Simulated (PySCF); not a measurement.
Sb(Me)2(TeH) (C2H7SbTe), SMILES [CH3][Sb]([CH3])[TeH].

Geometry optimised at PBE0-D3(BJ)/def2-SVP. The structure was generated by enumeration; whether it is a known compound was not checked. The def2 effective core potentials stand for the cores of Sb, Te; spin–orbit coupling is left out.

Calculation: PySCF 2.14.0 with PBE0-D3(BJ)/def2-SVP.

Frequencies are harmonic and unscaled.

Question: Estimate the vibrational spectrum. (Estimate from the structure and the level; the computed values follow.)

Answer: 
```csv
mode,ν (cm⁻¹),IR (km/mol),moving atoms (share of kinetic energy)
1,63,0.4,"H 67 %, C 25 %"
2,124,0.0,H 96 %
3,126,0.2,"C 54 %, H 26 %, Te 15 %"
4,133,0.1,H 93 %
5,148,0.0,"H 60 %, C 33 %"
6,182,0.8,"C 52 %, H 39 %, Sb 9 %"
7,192,5.3,"Sb 54 %, Te 43 %"
8,517,15.3,"C 73 %, H 18 %, Sb 10 %"
9,518,19.5,"C 71 %, H 18 %, Sb 11 %"
10,557,3.4,H 98 %
11,725,2.4,"H 87 %, C 12 %"
12,759,1.1,"H 85 %, C 15 %"
13,783,26.2,"H 83 %, C 16 %"
14,838,29.7,"H 79 %, C 20 %"
15,1213,0.1,"H 82 %, C 18 %"
16,1227,2.3,"H 83 %, C 17 %"
17,1422,9.9,H 95 %
18,1425,0.9,H 95 %
19,1432,5.4,H 95 %
20,1436,12.9,H 95 %
21,2146,41.0,H 99 %
22,3064,9.1,H 98 %
23,3065,5.2,H 98 %
24,3182,1.6,"H 90 %, C 10 %"
25,3182,0.0,"H 90 %, C 10 %"
26,3198,0.8,"H 90 %, C 10 %"
27,3198,1.0,"H 90 %, C 10 %"
```
